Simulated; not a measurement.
Reaction (ligand exchange at the Sn–O bond): `[SiH3][O][SnH2][Cl]` + `FCS` → `FC[S][SnH2][Cl]` + `O[SiH3]`

Program: an electronic-structure code. Geometries: PBE0-D4/def2-TZVP. ΔE: electronic, gas phase. CBS: MP2 limit from def2 TZ/QZ plus the TZ coupled-cluster correction, frozen cores. Functionals use def2-TZVPP. def2 core potentials past Kr. For Sn outer-core shells are correlated without core-valence functions, which leaves a few kJ/mol of doubt a bond. Each species was taken in one conformer, which may not be the lowest.

CCSD(T)/CBS gives -20.2 kJ/mol.

(1) Another level gave -28.0 kJ/mol. Which?
A. r2SCAN-D4/def2-TZVPP
B. ωB97X-V/def2-TZVPP
C. HF/def2-TZVPP
D. PBE/def2-TZVPP

Largest T1 diagnostic among the species: 0.013.

## Answers

(1) D. PBE -28.0, ωB97X-V -17.6, HF/def2-TZVPP -8.1, r2SCAN-D4 -23.0 kJ/mol.

In def2-TZVPP, CCSD(T) changes the Hartree–Fock value by −9.5 kJ/mol (the triples alone add −1.9 kJ/mol) and MP2 changes it by −14.5 kJ/mol.

CCSD(T)/CBS has its own doubt, a few kJ/mol and more with outer-core shells, so smaller differences from it don't rank the levels.

Wall times of runs on species here (6 to 9 atoms): PBE0-D4/def2-TZVPP single point (4 runs), 1 to 7 s each; PBE0-D4/def2-TZVP vibrational analysis (3 runs), 22 to 72 s each. They ran on 2 to 4 threads of various Arm Neoverse and Intel Xeon processors (where recorded). Some hosts were shared, so the times are rough. The program was a development build.
